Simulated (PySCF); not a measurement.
Lewis adducts of Al(CH3)3. Isolated molecules, 0 K electronic values unless said otherwise. One relaxed conformer stands for each flexible species; it need not be the lowest. Strings in code marks are SMILES.

The four lowest singlet excitations (Tamm–Dancoff). Method: M06-2X/def2-TZVP // PBE0-D3(BJ)/def2-SVP in PySCF. Excitations are Tamm–Dancoff values on a coarser integration grid. The basis has no diffuse functions, so Rydberg states are missing or too high.

```tsv
state	energy (eV)	wavelength (nm)	oscillator strength
S1	5.71	217	0.000
S2	5.78	214	0.018
S3	5.78	214	0.018
S4	5.95	208	0.167
```

Q: Identify which member gives these states.
(A) [Al(CH3)3(N(CH3)3)]
(B) [Al(CH3)3(O(CH3)2)]
(C) [Al(CH3)3(CH3CN)]
(D) [Al(CH3)3(CO)]

A: C, [Al(CH3)3(CH3CN)]
